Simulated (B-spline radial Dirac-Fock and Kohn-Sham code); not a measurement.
## Magnetic form factor of the 5f shell of Am¹²⁺

System: the Am¹²⁺ ion, configuration [Xe] 4f14 5d10 5f1 6s2 6p2.

The run's input, task.json:

```json
{"items": [{
  "Z": 95,
  "q": 12,
  "cfg": [[1, 0, 2], [2, 0, 2], [2, 1, 6], [3, 0, 2], [3, 1, 6], [3, 2, 10], [4, 0, 2], [4, 1, 6], [4, 2, 10], [4, 3, 14], [5, 0, 2], [5, 1, 6], [5, 2, 10], [5, 3, 1], [6, 0, 2], [6, 1, 2]],
  "A": 243,
  "rrms": 5.9048,
  "do": ["scatter"],
  "s": [0.0, 0.05, 0.1, 0.15, 0.2, 0.25, 0.3, 0.35, 0.4, 0.45, 0.5, 0.6, 0.7, 0.8, 0.9, 1.0, 1.1, 1.2, 1.4, 1.6, 1.8, 2.0, 2.5, 3.0, 3.5, 4.0, 5.0, 6.0],
  "pz": [0, 0.1, 0.14, 0.21, 0.3, 0.43, 0.62, 0.9, 1.3, 1.9, 2.7, 3.9, 5.6, 8.1, 12.0, 17.0, 24.0, 35.0, 50.0, 72.0, 100.0],
  "hv_scatter": [1000, 2000, 5000, 10000, 20000, 30000, 50000, 1000000]
}]}
```

Launch: `python xray_run.py task.json out`

Level of theory: Dirac-Fock densities; an atomic code on a B-spline grid. ⟨j_K⟩ is the integral of the 5f radial density with the spherical Bessel function j_K(4πsr), s = sin θ/λ.

```tsv
s (Å⁻¹)	⟨j0⟩	⟨j2⟩	⟨j4⟩	⟨j6⟩
0	1.0000	0.0000	0.0000	0.0000
0.05	0.9799	0.0080	0.0000	0.0000
0.1	0.9218	0.0308	0.0004	0.0000
0.15	0.8318	0.0648	0.0018	0.0000
0.2	0.7193	0.1051	0.0051	0.0002
0.25	0.5946	0.1461	0.0112	0.0005
0.3	0.4682	0.1826	0.0205	0.0014
0.35	0.3488	0.2108	0.0329	0.0030
0.4	0.2431	0.2283	0.0476	0.0057
0.45	0.1549	0.2345	0.0635	0.0096
0.5	0.0857	0.2300	0.0795	0.0148
0.6	0.0009	0.1966	0.1065	0.0288
0.7	-0.0285	0.1462	0.1216	0.0451
0.8	-0.0256	0.0949	0.1228	0.0604
0.9	-0.0089	0.0524	0.1126	0.0717
1	0.0095	0.0224	0.0953	0.0777
1.1	0.0240	0.0043	0.0751	0.0782
1.2	0.0329	-0.0044	0.0553	0.0741
1.4	0.0359	-0.0047	0.0238	0.0576
1.6	0.0278	0.0037	0.0059	0.0381
```

Radial moments of the shell: ⟨r²⟩ = 1.102, ⟨r⁴⟩ = 1.868, ⟨r⁶⟩ = 4.507 in powers of bohr.

Values without a named source are computed, but for edge energies of neutral atoms, which are taken from tables.
